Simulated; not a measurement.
Reaction (redistribution): `[Cl][Ag]` + `C[S][Al]([Cl])[Cl]` → `C[S][Ag]` + aluminium trichloride

Isolated molecules relaxed with PBE0-D4/def2-TZVP; ΔE leaves out vibrations. CCSD(T)/CBS adds triple-zeta CCSD(T) − MP2 to the extrapolated MP2 energy (def2 sets, frozen cores). This one scheme is used for every species. DFT in def2-TZVPP. B3LYP here is the variant with VWN-RPA as its local correlation; programs differ in this. HSE06 is defined as in plane-wave codes. Elements past krypton have def2 core potentials. For Ag outer-core shells are correlated without core-valence functions, which leaves a few kJ/mol of doubt a bond. Each species was taken in one conformer, which may not be the lowest.

```csv
level,ΔE (kcal/mol),difference from CCSD(T)/CBS
LDA (SPW92),-6.3,-3.8
revPBE-D4,-4.8,-2.3
BLYP-D4,-5.8,-3.3
r2SCAN-D4,-4.5,-2.0
PBE0-D4,-2.4,0.1
B3LYP-D4,-3.6,-1.1
r2SCAN0-D4,-2.4,0.1
HSE06-D4,-2.5,0.0
BHLYP-D4,-0.6,1.9
CAM-B3LYP-D4,-1.9,0.6
ωB97M-V,-1.1,1.4
B2PLYP,-3.8,-1.3
PBE-QIDH,-1.8,0.7
PBE,-5.2,-2.7
revPBE,-5.1,-2.6
r2SCAN,-4.6,-2.1
PBE0,-2.7,-0.2
B3LYP,-4.0,-1.5
r2SCANh,-3.8,-1.3
r2SCAN0,-2.5,0.0
HSE06,-2.8,-0.3
BHLYP,-0.9,1.6
CAM-B3LYP,-2.2,0.3
LC-ωPBE,-0.1,2.4
RPA@PBE/def2-TZVPP,-3.7,-1.2
HF/def2-SVP,3.4,5.9
MP2/def2-SVP,-3.9,-1.4
CCSD/def2-SVP,-2.9,-0.4
CCSD(T)/def2-SVP,-3.5,-1.0
HF/def2-TZVPP,3.7,6.2
MP2/def2-TZVPP,-4.1,-1.6
SCS-MP2/def2-TZVPP,-2.9,-0.4
CCSD/def2-TZVPP,-1.9,0.6
CCSD(T)/def2-TZVPP,-2.9,-0.4
HF/def2-QZVPP,3.8,6.3
MP2/def2-QZVPP,-3.8,-1.3
SCS-MP2/def2-QZVPP,-2.7,-0.2
HF/CBS(def2),3.8,6.3
MP2/CBS(def2),-3.7,-1.2
CCSD/CBS(def2),-1.5,1.0
CCSD(T)/CBS,-2.5,0
```

(1) What do rigid-rotor, harmonic-oscillator terms from PBE0-D4/def2-TZVP frequencies (298.15 K, 1 bar) make of the CCSD(T)/CBS value? (Estimate.)

Largest T1 diagnostic among the species: 0.022, so the coupled-cluster value is less sure than usual.

## Answers

(1) Computed: ΔZPE = -0.1 kcal/mol, ΔH = -3.0 kcal/mol, ΔS = -16 J/(mol·K), ΔG = -1.8 kcal/mol. Modes under 50 cm⁻¹ make the entropy rough.

From r2SCAN to r2SCAN0 (25 % exact exchange), in def2-TZVPP and without D4, ΔE moves by +2.1 kcal/mol. Leaving LDA and LC-ωPBE aside and taking each functional with its dispersion term where it has one, the values, not all of them listed here, spread over 5.4 kcal/mol, from BLYP-D4 to ωB97X-V. LDA lies −1.1 kcal/mol from PBE without D4. At CCSD(T), def2-SVP lies −1.0 kcal/mol from the extrapolated value and def2-TZVPP −0.4 kcal/mol.

CCSD(T)/CBS has its own doubt, a few kJ/mol and more with outer-core shells, so smaller differences from it don't rank the levels.

Wall-clock times of runs on species here (2 to 8 atoms): HSE06-D4/def2-TZVPP single point, 1.7 s on 2 threads; PBE-D4/def2-TZVPP single point (4 runs), 0.5 to 11 s each on 2 to 4 threads; B3LYP-D4/def2-TZVPP single point (4 runs), 0.8 to 25 s each on 2 to 4 threads; r2SCAN-D4/def2-TZVPP single point (4 runs), 0.85 to 17 s each on 2 to 4 threads; wB97M-V/def2-TZVPP single point (4 runs), 1.8 to 34 s each on 2 to 4 threads; PBE0-D4/def2-TZVP vibrational analysis (4 runs), 11 s to 4.3 min each on 2 to 4 threads. They ran on various AMD EPYC processors (where recorded). Some hosts were shared with other jobs. The program was a development build.
